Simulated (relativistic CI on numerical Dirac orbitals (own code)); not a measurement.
# Inner-shell lines of Ag12+

Method of calculation: Dirac-Coulomb-Breit CI, separate exchange-only KLI orbitals for each configuration, model QED, valence Slater integrals scaled by 0.85 (own radial code, finite nucleus).

CI space (outside the closed core 1s2 2p6 3s2 3p6 3d10): 2s2 4s2 4p5, 2s 4s2 4p6, 2s 4s2 4p5 5p, 2s 4s 4p6 5p, 2s2 4s 4p6. Levels of other configurations are missing.

The table holds the strongest lines. The upper levels have an inner-shell vacancy. Auger decay, open to those above the ionisation limit, is not computed, and radiative decays to configurations outside the model are missing too. Absolute energies can be off by a few tenths of a per cent, so close lines can change order. LS names give the leading component, which can be well under half, for lower levels too. Brackets number the levels in order of energy.

| λ (Å) | Upper | Lower | A (s⁻¹) | gA (s⁻¹) |
| --- | --- | --- | --- | --- |
| 3.27184 | 2s 4s2 4p6 2S_1/2 [4] | 2s2 4s2 4p5 2P°_1/2 [2] | 1.00e+13 | 2.00e+13 |
| 3.26622 | 2s 4s2 4p6 2S_1/2 [4] | 2s2 4s2 4p5 2P°_3/2 [1] | 1.75e+13 | 3.50e+13 |
| 3.1513 | 2s 4s2 4p5 5p 2S_1/2 [6] | 2s2 4s2 4p5 2P°_1/2 [2] | 8.15e+10 | 1.63e+11 |
| 3.14935 | 2s 4s2 4p5 5p 2P_3/2 [10] | 2s2 4s2 4p5 2P°_1/2 [2] | 1.23e+10 | 4.92e+10 |
| 3.14921 | 2s 4s2 4p5 5p 2P_1/2 [12] | 2s2 4s2 4p5 2P°_1/2 [2] | 1.93e+10 | 3.85e+10 |
| 3.14847 | 2s 4s2 4p5 5p 2P_3/2 [14] | 2s2 4s2 4p5 2P°_1/2 [2] | 1.06e+10 | 4.25e+10 |
| 3.14715 | 2s 4s2 4p5 5p 4P_1/2 [15] | 2s2 4s2 4p5 2P°_1/2 [2] | 1.47e+11 | 2.94e+11 |
| 3.14653 | 2s 4s2 4p5 5p 4S_3/2 [5] | 2s2 4s2 4p5 2P°_3/2 [1] | 3.17e+11 | 1.27e+12 |
| 3.14608 | 2s 4s2 4p5 5p 2S_1/2 [6] | 2s2 4s2 4p5 2P°_3/2 [1] | 3.51e+12 | 7.02e+12 |
| 3.14591 | 2s 4s2 4p5 5p 4D_5/2 [7] | 2s2 4s2 4p5 2P°_3/2 [1] | 1.87e+12 | 1.12e+13 |
| 3.14576 | 2s 4s 4p6 5p 4P°_1/2 [23] | 2s2 4s 4p6 2S_1/2 [3] | 3.27e+11 | 6.55e+11 |
| 3.14561 | 2s 4s2 4p5 5p 2D_3/2 [8] | 2s2 4s2 4p5 2P°_3/2 [1] | 4.98e+11 | 1.99e+12 |
| 3.14557 | 2s 4s 4p6 5p 4P°_3/2 [24] | 2s2 4s 4p6 2S_1/2 [3] | 1.36e+12 | 5.46e+12 |
| 3.14556 | 2s 4s2 4p5 5p 4D_1/2 [16] | 2s2 4s2 4p5 2P°_1/2 [2] | 4.17e+11 | 8.34e+11 |
| 3.14541 | 2s 4s2 4p5 5p 2D_3/2 [17] | 2s2 4s2 4p5 2P°_1/2 [2] | 1.89e+12 | 7.55e+12 |
| 3.14413 | 2s 4s2 4p5 5p 2P_3/2 [10] | 2s2 4s2 4p5 2P°_3/2 [1] | 2.12e+12 | 8.49e+12 |
| 3.14406 | 2s 4s2 4p5 5p 2D_5/2 [11] | 2s2 4s2 4p5 2P°_3/2 [1] | 3.62e+12 | 2.17e+13 |
| 3.144 | 2s 4s2 4p5 5p 2P_1/2 [12] | 2s2 4s2 4p5 2P°_3/2 [1] | 8.81e+11 | 1.76e+12 |
| 3.14384 | 2s 4s 4p6 5p 2P°_1/2 [26] | 2s2 4s 4p6 2S_1/2 [3] | 3.80e+12 | 7.60e+12 |
| 3.14364 | 2s 4s2 4p5 5p 4P_3/2 [18] | 2s2 4s2 4p5 2P°_1/2 [2] | 4.52e+11 | 1.81e+12 |
| 3.14354 | 2s 4s 4p6 5p 2P°_3/2 [27] | 2s2 4s 4p6 2S_1/2 [3] | 3.34e+12 | 1.34e+13 |
| 3.14354 | 2s 4s2 4p5 5p 4P_5/2 [13] | 2s2 4s2 4p5 2P°_3/2 [1] | 7.52e+10 | 4.51e+11 |
| 3.14346 | 2s 4s2 4p5 5p 2P_1/2 [20] | 2s2 4s2 4p5 2P°_1/2 [2] | 3.16e+12 | 6.32e+12 |
| 3.14339 | 2s 4s2 4p5 5p 2D_3/2 [21] | 2s2 4s2 4p5 2P°_1/2 [2] | 3.22e+12 | 1.29e+13 |
| 3.14326 | 2s 4s2 4p5 5p 2P_3/2 [14] | 2s2 4s2 4p5 2P°_3/2 [1] | 2.65e+12 | 1.06e+13 |
| 3.14319 | 2s 4s2 4p5 5p 2S_1/2 [22] | 2s2 4s2 4p5 2P°_1/2 [2] | 1.88e+12 | 3.77e+12 |
| 3.14318 | 2s 4s 4p6 5p 2P°_1/2 [28] | 2s2 4s 4p6 2S_1/2 [3] | 1.42e+12 | 2.84e+12 |
| 3.14194 | 2s 4s2 4p5 5p 4P_1/2 [15] | 2s2 4s2 4p5 2P°_3/2 [1] | 1.08e+12 | 2.16e+12 |
| 3.14184 | 2s 4s 4p6 5p 2P°_3/2 [29] | 2s2 4s 4p6 2S_1/2 [3] | 8.07e+11 | 3.23e+12 |
| 3.14035 | 2s 4s2 4p5 5p 4D_1/2 [16] | 2s2 4s2 4p5 2P°_3/2 [1] | 1.00e+10 | 2.00e+10 |
| 3.14021 | 2s 4s2 4p5 5p 2D_3/2 [17] | 2s2 4s2 4p5 2P°_3/2 [1] | 5.13e+09 | 2.05e+10 |
| 3.13845 | 2s 4s2 4p5 5p 4P_3/2 [18] | 2s2 4s2 4p5 2P°_3/2 [1] | 7.28e+08 | 2.91e+09 |
| 3.13826 | 2s 4s2 4p5 5p 2P_1/2 [20] | 2s2 4s2 4p5 2P°_3/2 [1] | 1.24e+11 | 2.48e+11 |
| 3.13819 | 2s 4s2 4p5 5p 2D_3/2 [21] | 2s2 4s2 4p5 2P°_3/2 [1] | 1.78e+10 | 7.12e+10 |
| 3.13799 | 2s 4s2 4p5 5p 2S_1/2 [22] | 2s2 4s2 4p5 2P°_3/2 [1] | 1.46e+11 | 2.92e+11 |

The calculation behind this took 0.37 s (wall time) on one thread (processor not recorded).
